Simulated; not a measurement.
C2H5NSi, SMILES `C=C[Si]N` (charge 0, multiplicity 3).

Cartesian coordinates (Å):
SMILES: C([Si]N)=C
```xyz
9

C     -2.0115    -0.4460     0.0350
C     -0.6680    -0.4526     0.0087
Si     0.4547     0.9422     0.3780
N      2.1463     0.6400     0.2624
H     -2.5798     0.4416     0.2934
H     -2.5851    -1.3355    -0.2022
H     -0.1486    -1.3738    -0.2580
H      2.7107     0.5683     1.0951
H      2.6812     1.0159    -0.5055
```
Charge 0, spin multiplicity 3.

**Question.** Give the CASSCF energy and the corrected energy for frozen-core SC-NEVPT2@CASSCF(2e,2o)/cc-pVTZ // PBE0-D3(BJ)/def2-TZVP.

**Answer.** 
```
Property                   Result
-------------------  ------------
CASSCF energy        -422.0159 Ha
corrected energy     -422.6343 Ha
```
